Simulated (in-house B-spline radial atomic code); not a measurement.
Ionisation energies along the 60-electron series, configuration [Kr] 4d10 4f14, as differences of self-consistent energies. NIST's values go from ground level to ground level; the uncertainty of those that are theory runs from under 0.1 % in few-electron ions to several per cent in heavy many-electron ones. Computed with an all-electron radial atomic-structure program (B-spline basis): non-relativistic Hartree-Fock, average of the configuration, point nuclei.

This level leaves out relativity, spin-orbit splitting included, which matters for heavy ions.

| ion | configuration after | ionisation energy (eV) | IE/(q+1)² (eV) | -ε less Coulomb ΔSCF (eV) | tabulated value (eV) | tabulated kind | computed minus tabulated (eV) |
| --- | --- | --- | --- | --- | --- | --- | --- |
| Po24+ | [Kr] 4d10 4f13 | 798.1 | 1.2769 | 4.2959 | 740 | tabulated theory | 58.1 |
| At25+ | [Kr] 4d10 4f13 | ? | ? | ? | ? | tabulated theory | ? |
| Rn26+ | [Kr] 4d10 4f13 | 916.8 | 1.2577 | 4.3067 | 850 | tabulated theory | 66.8 |
| Fr27+ | [Kr] 4d10 4f13 | 978.9 | 1.2486 | 4.3123 | 910 | tabulated theory | 68.9 |
| Ra28+ | [Kr] 4d10 4f13 | 1042.8 | 1.2399 | 4.3179 | 970 | tabulated theory | 72.8 |
| Ac29+ | [Kr] 4d10 4f13 | ? | ? | ? | ? | tabulated theory | ? |
| Th30+ | [Kr] 4d10 4f13 | 1175.8 | 1.2235 | 4.3293 | 1090 | tabulated theory | 85.8 |
| Pa31+ | [Kr] 4d10 4f13 | ? | ? | ? | ? | tabulated theory | ? |
| U32+ | [Kr] 4d10 4f13 | 1315.9 | 1.2083 | 4.3406 | 1210 | tabulated theory | 105.9 |
| Np33+ | [Kr] 4d10 4f13 | 1388.6 | 1.2012 | 4.3461 | 1280 | tabulated theory | 108.6 |

Problem. Fill in the row of At25+.

Solution. ionisation energy (eV): 856.6; IE/(q+1)² (eV): 1.2671; -ε less Coulomb ΔSCF (eV): 4.3012; tabulated value (eV): 790; computed minus tabulated (eV): 66.6.

Problem. Fill in the row of Ac29+.

Solution. ionisation energy (eV): 1108.4; IE/(q+1)² (eV): 1.2315; -ε less Coulomb ΔSCF (eV): 4.3236; tabulated value (eV): 1030; computed minus tabulated (eV): 78.4.

Problem. Fill in the row of Pa31+.

Solution. ionisation energy (eV): 1245.0; IE/(q+1)² (eV): 1.2158; -ε less Coulomb ΔSCF (eV): 4.335; tabulated value (eV): 1150; computed minus tabulated (eV): 95.0.

Time and hardware: 20 timed runs behind this needed 0.06 to 0.33 s of wall time each (median 0.09 s), on one thread (processor not recorded).
